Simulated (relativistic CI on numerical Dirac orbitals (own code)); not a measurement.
## Line list: Electric-dipole lines, Db3+

Method of calculation: Dirac-Coulomb-Breit CI, separate exchange-only KLI orbitals for each configuration, QED by a radiative potential, valence Slater integrals scaled by 0.85, P86 correlation energy added to each configuration (own radial code, finite nucleus).

CI space (outside the closed core [Xe] 4f14 5d10 6s2): 5f¹⁴6p⁶6d², 5f¹⁴6p⁶6d7s, 5f¹⁴6p⁶7s², 5f¹⁴6p⁶6d7p, 5f¹⁴6p⁶7s7p, 5f¹⁴6p⁶6d6f, 5f¹⁴6p⁶6d8s, 5f¹⁴6p⁶6d7d, 5f¹⁴6p⁶7s8s, 5f¹⁴6p⁶6f², 5f¹⁴6p⁶6d8p, 5f¹⁴6p⁶7p², 5f¹⁴6p⁶6f7s, 5f¹⁴6p⁶6d9s, 5f¹⁴6p⁶6d8d, 5f¹⁴6p⁶6d7f, 5f¹⁴6p⁶6d9p, 5f¹⁴6p⁶5g², 5f¹³6p⁶6d³, 5f¹⁴6p⁶6d5g, 5f¹³6p⁶6d²7s, 5f¹⁴6p⁵6d³, 5f¹⁴6p⁶5g7s, 5f¹⁴6p⁶7p8s, 5f¹⁴6p⁶6f7p, 5f¹³6p⁶6d²5g, 5f¹³6p⁶6d²7p, 5f¹⁴6p⁵6d²6f, 5f¹⁴6p⁶5g6f. Double excitations out of closed p, d and f shells are left out; levels of such configurations are missing from the list, as are those of other unlisted configurations, and high levels can miss mixing partners. These lack a partner that the ground configuration has and come out too high: 5f¹³6p⁶6d²7s, 5f¹³6p⁶6d²5g, 5f¹³6p⁶6d²7p, 5f¹⁴6p⁵6d²6f.

| λ vac (nm) | Lower | Upper | A (s⁻¹) | E lower (cm⁻¹) | E upper (cm⁻¹) |
| --- | --- | --- | --- | --- | --- |
| 47.509 | 5f¹⁴6p⁶6d² ³F3 [4] | 5f¹³6p⁶6d³ ³G°4 [382] | 3.52e+09 | 8499.1 | 218983.7 |
| 59.800 | 5f¹⁴6p⁶6d7s ³D1 [2] | 5f¹⁴6p⁶6f7s ³F°2 [87] | 4.48e+09 | 6192.8 | 173415.6 |
| 59.908 | 5f¹⁴6p⁶6d7s ³D2 [3] | 5f¹⁴6p⁶6f7s ³F°3 [90] | 3.14e+09 | 6954.7 | 173877.1 |
| 62.454 | 5f¹⁴6p⁶6d7s ³D2 [3] | 5f¹⁴6p⁶6d6f ³F°3 [70] | 2.55e+09 | 6954.7 | 167072.7 |
| 63.036 | 5f¹⁴6p⁶6d² ³F3 [4] | 5f¹⁴6p⁶6d6f ³G°4 [71] | 4.17e+09 | 8499.1 | 167139.0 |
| 63.293 | 5f¹⁴6p⁶6d² ³F2 [1] | 5f¹⁴6p⁶6d6f ¹F°3 [56] | 4.02e+09 | 0.0 | 157995.5 |
| 63.470 | 5f¹⁴6p⁶6d7s ³D3 [8] | 5f¹⁴6p⁶6f7s ³F°4 [88] | 6.51e+09 | 15871.4 | 173425.3 |
| 63.743 | 5f¹⁴6p⁶6d² ³F2 [1] | 5f¹⁴6p⁶6d6f ³F°3 [51] | 3.37e+09 | 0.0 | 156880.5 |
| 64.068 | 5f¹⁴6p⁶6d² ³F2 [1] | 5f¹⁴6p⁶6d6f ³F°2 [49] | 2.82e+09 | 0.0 | 156083.9 |
| 64.866 | 5f¹⁴6p⁶6d² ³F4 [7] | 5f¹⁴6p⁶6d6f ³G°5 [74] | 6.29e+09 | 14127.3 | 168290.6 |
| 66.110 | 5f¹⁴6p⁶6d7s ¹D2 [13] | 5f¹⁴6p⁶6f7s ¹F°3 [110] | 4.28e+09 | 31549.8 | 182813.5 |
| 66.880 | 5f¹⁴6p⁶6d² ¹G4 [12] | 5f¹⁴6p⁶6d6f ¹H°5 [86] | 8.12e+09 | 23333.1 | 172854.3 |
| 67.497 | 5f¹⁴6p⁶6d² ³F3 [4] | 5f¹⁴6p⁶6d6f ³H°4 [50] | 2.78e+09 | 8499.1 | 156654.0 |
| 67.617 | 5f¹⁴6p⁶6d² ³P2 [11] | 5f¹⁴6p⁶6d6f ³D°3 [77] | 4.45e+09 | 21174.2 | 169066.3 |
| 69.301 | 5f¹⁴6p⁶6d² ³F4 [7] | 5f¹⁴6p⁶6d6f ³H°5 [59] | 2.27e+09 | 14127.3 | 158424.5 |
| 115.95 | 5f¹⁴6p⁶6d7p ³F°2 [15] | 5f¹⁴6p⁶6d7d ³G3 [34] | 2.60e+09 | 57555.4 | 143801.6 |
| 116.56 | 5f¹⁴6p⁶6d7p ³F°3 [20] | 5f¹⁴6p⁶6d7d ³F4 [53] | 1.77e+09 | 71741.7 | 157536.7 |
| 121.59 | 5f¹⁴6p⁶6d7s ³D3 [8] | 5f¹⁴6p⁶6d7p ³D°3 [29] | 9.66e+08 | 15871.4 | 98112.1 |
| 121.65 | 5f¹⁴6p⁶6d7s ³D1 [2] | 5f¹⁴6p⁶6d7p ³P°1 [23] | 2.03e+09 | 6192.8 | 88392.8 |
| 123.07 | 5f¹⁴6p⁶6d7s ³D3 [8] | 5f¹⁴6p⁶6d7p ³P°2 [28] | 1.24e+09 | 15871.4 | 97126.4 |
| 123.78 | 5f¹⁴6p⁶6d7s ³D2 [3] | 5f¹⁴6p⁶6d7p ³F°3 [22] | 1.37e+09 | 6954.7 | 87745.9 |
| 125.45 | 5f¹⁴6p⁶6d7s ³D3 [8] | 5f¹⁴6p⁶6d7p ³F°4 [26] | 1.99e+09 | 15871.4 | 95582.1 |
| 127.26 | 5f¹⁴6p⁶6d7s ³D1 [2] | 5f¹⁴6p⁶6d7p ³D°2 [21] | 9.96e+08 | 6192.8 | 84773.1 |
| 128.50 | 5f¹⁴6p⁶6d7s ³D2 [3] | 5f¹⁴6p⁶6d7p ³D°2 [21] | 1.12e+09 | 6954.7 | 84773.1 |
| 131.11 | 5f¹⁴6p⁶6d² ³F3 [4] | 5f¹⁴6p⁶6d7p ³D°2 [21] | 8.41e+08 | 8499.1 | 84773.1 |
| 131.66 | 5f¹⁴6p⁶6d² ³P2 [11] | 5f¹⁴6p⁶6d7p ³P°2 [28] | 1.48e+09 | 21174.2 | 97126.4 |
| 133.73 | 5f¹⁴6p⁶6d² ¹G4 [12] | 5f¹⁴6p⁶6d7p ³D°3 [29] | 1.54e+09 | 23333.1 | 98112.1 |
| 135.84 | 5f¹⁴6p⁶6d² ³F4 [7] | 5f¹⁴6p⁶6d7p ³F°3 [22] | 1.02e+09 | 14127.3 | 87745.9 |
| 156.36 | 5f¹⁴6p⁶6d7s ³D2 [3] | 5f¹⁴6p⁶7s7p ³P°1 [18] | 1.31e+09 | 6954.7 | 70908.4 |
| 159.09 | 5f¹⁴6p⁶6d7p ³D°3 [29] | 5f¹⁴6p⁶6d7d ¹G4 [64] | 1.58e+09 | 98112.1 | 160967.8 |
| 160.59 | 5f¹⁴6p⁶6d7p ³D°2 [21] | 5f¹⁴6p⁶6d7d ³F3 [37] | 1.56e+09 | 84773.1 | 147042.0 |
| 160.60 | 5f¹⁴6p⁶6d7p ³F°4 [26] | 5f¹⁴6p⁶6d7d ³G5 [55] | 1.96e+09 | 95582.1 | 157847.2 |
| 164.09 | 5f¹⁴6p⁶6d7p ³F°3 [22] | 5f¹⁴6p⁶6d7d ³G4 [40] | 1.56e+09 | 87745.9 | 148687.4 |
| 209.77 | 5f¹⁴6p⁶6d6f ³F°4 [67] | 5f¹⁴6p⁶6d5g ³G5 [327] | 1.12e+09 | 165479.7 | 213151.0 |
| 211.27 | 5f¹⁴6p⁶6d6f ³H°6 [69] | 5f¹⁴6p⁶6d5g ³I7 [341] | 1.50e+09 | 166767.6 | 214101.1 |
| 214.34 | 5f¹⁴6p⁶6d6f ¹G°4 [46] | 5f¹⁴6p⁶6d5g ³H5 [227] | 7.56e+08 | 155599.9 | 202254.2 |
| 215.82 | 5f¹⁴6p⁶6d6f ³H°4 [50] | 5f¹⁴6p⁶6d5g ³I5 [238] | 8.71e+08 | 156654.0 | 202988.2 |
| 216.08 | 5f¹⁴6p⁶6d6f ³F°2 [49] | 5f¹⁴6p⁶6d5g ³G3 [229] | 1.07e+09 | 156083.9 | 202362.4 |
| 216.69 | 5f¹⁴6p⁶6d6f ³G°4 [71] | 5f¹⁴6p⁶6d5g ³H5 [329] | 1.00e+09 | 167139.0 | 213288.5 |
| 220.11 | 5f¹⁴6p⁶6d6f ³F°3 [51] | 5f¹⁴6p⁶6d5g ³H4 [228] | 1.05e+09 | 156880.5 | 202311.6 |
| 221.90 | 5f¹⁴6p⁶6d6f ³G°5 [74] | 5f¹⁴6p⁶6d5g ³H6 [331] | 1.06e+09 | 168290.6 | 213356.0 |
| 223.73 | 5f¹⁴6p⁶6d6f ³H°5 [59] | 5f¹⁴6p⁶6d5g ³I6 [241] | 1.32e+09 | 158424.5 | 203121.7 |
| 225.38 | 5f¹⁴6p⁶6d6f ¹F°3 [56] | 5f¹⁴6p⁶6d5g ³F4 [230] | 8.51e+08 | 157995.5 | 202365.0 |
| 241.06 | 5f¹⁴6p⁶6d6f ¹H°5 [86] | 5f¹⁴6p⁶6d5g ¹I6 [345] | 1.07e+09 | 172854.3 | 214338.4 |
| 337.69 | 5f¹⁴6p⁶6d8s ³D3 [41] | 5f¹⁴6p⁶6d8p ³F°4 [101] | 3.06e+08 | 150154.7 | 179767.3 |

Terms are leading LS components. Brackets give the number of a level in order of energy, since labels repeat. The list gives strong lines, with weight on those to low levels, without lines whose two gauges differ by over a factor of 2.5, among the lowest 400 of 2771 levels, so that lines to higher ones, which can be the strongest, are missing, and without lines across small gaps between configurations, and without 47 lines that miss the measured interval by over 3.5 %, start from a term whose rates miss tabulated ones by over 60 %, have gauges far apart or, lacking measured levels, span too small a gap for the errors found; lines with a level outside our table were not tested and can miss by more. Levels whose partners in the same complex of configurations lie outside the list can be far off, and so can their lines. Rates are taken at the computed energies, electric ones in the length gauge.

Correlation outside the listed configurations is missing or only estimated: errors of thousands of cm⁻¹ between configurations and terms are usual at this charge. Rates and lifetimes follow the computed energies and can be off by large factors. The fine structure of a lone outer electron comes out too small, for d and f at times inverted, and misplaced configurations move strength between like terms.

LS names give the leading component of a level, which can be under half, so a name can repeat, a term be missing and a line seem to break the LS rules.

Time and hardware: the calculation behind this needed 10 s of wall time on one thread of Intel Xeon Platinum 8375C (Ice Lake). The host was shared with other jobs.
